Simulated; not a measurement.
An input meant for Na₆Sb (charge 0, doublet).

Input and output for the cluster Na₆Sb.

```yaml
crystal:
  periodic: [false, false, false]
  atoms:
    - {symbol: Sb, position_ang: [0.419024, 0.181316, -0.020654]}
    - {symbol: Na, position_ang: [-1.881335, -0.509665, 1.877895]}
    - {symbol: Na, position_ang: [1.418486, -1.235177, 2.440453]}
    - {symbol: Na, position_ang: [-1.590662, 1.114805, -2.092701]}
    - {symbol: Na, position_ang: [0.313003, 2.097995, 2.302050]}
    - {symbol: Na, position_ang: [-0.489214, -2.081506, -1.831665]}
    - {symbol: Na, position_ang: [1.810687, 0.432231, -2.675388]}
basis:
  gaussian: {orbitals: def2-SVP, fitting: {mean_field: cc-pVTZ-jkfit}, final_grid: {core_spheres: 5, valence_spheres: 4, degree: 11}}
magnetization: {spin_polarized: true, initial_magnetization: 1}
hamiltonian: {xc: {name: PBEsol}}
scf: {omitted_lower_state_checks: [starts]}
```

```sh
$ dft run in.yaml --threads 4 --pin off --events-out ev --progress --plain --max-ram 8704MiB
```

Output, abridged:

```
Functional definition: PBEsol
Error: [file] the basis set cc-pVTZ-JKFIT has no functions for Sb
```

In the def2 sets Sb takes a core potential; there is no spin–orbit coupling.

Timing: the run behind this (7 atoms in its input) lasted 0.05 s of wall time on 4 threads of Intel Xeon 6975P-C. The host was shared with other jobs. The program was a development build.
